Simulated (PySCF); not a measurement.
F$_{6}$Se, charge +1, doublet, geometry from GFN2-xTB (a state made from the parent by changing its charge; the spin is typed, not shown lowest); CAMB3LYP/3-21G in PySCF.

This input is right and runs as meant.

The PySCF input:
```python
from pyscf import gto, scf, dft

mol = gto.Mole()
mol.atom = '''
F 
Se 1 1.725364
F  2 1.743034 1 89.708320
F  2 1.718563 1 90.734036 3 -179.515510
F  2 1.725130 4 90.748936 1 90.415247
F  2 1.735715 4 90.302326 1 -89.981636
F  2 1.734814 4 90.305914 6 -89.562264
'''
mol.basis = '3-21g'
mol.charge = 1
mol.spin = 1
mol.verbose = 3
mol.build()

mf = dft.UKS(mol)
mf.xc = 'camb3lyp'
mf.kernel()
mf.analyze()
```

It converges to -2985.24387 Eh.

Edit:
```diff
 F  2 1.725130 4 90.748936 1 90.415247
-F  2 1.735715 4 90.302326 1 -89.981636
+F  2 1.735715 2 90.302326 1 -89.981636
 F  2 1.734814 4 90.305914 6 -89.562264
```

### Question
Predict the outcome of the edited job.

### Answer
Row 6 names one atom for both the bond and the angle. The run stops with an error: `numpy.linalg.LinAlgError: A singular matrix detected: slice(s) [0] are singular.`.

Edit:
```diff
 mol.charge = 1
-mol.spin = 1
+mol.spin = 3
 mol.build()
```

### Question
What happens when this is run?

### Answer
The spin was typed as 3, another state of the same parity. The run doesn't converge: `SCF not converged.`.

Edit:
```diff
 mol.basis = '3-21g'
-mol.charge = 1
+mol.charge = 2
 mol.spin = 1
```

### Question
What happens when this is run?

### Answer
The charge was typed as 2. The run stops with an error: `RuntimeError: Electron number 86 and spin 1 are not consistent`.

Edit:
```diff
 '''
-mol.basis = '3-21g'
+mol.basis = '3-2g1'
 mol.charge = 1
```

### Question
What does the program do after this edit?

### Answer
The basis name is misspelt as 3-2g1. The run stops with an error: `pyscf.lib.exceptions.BasisNotFoundError: 3-2g1`.
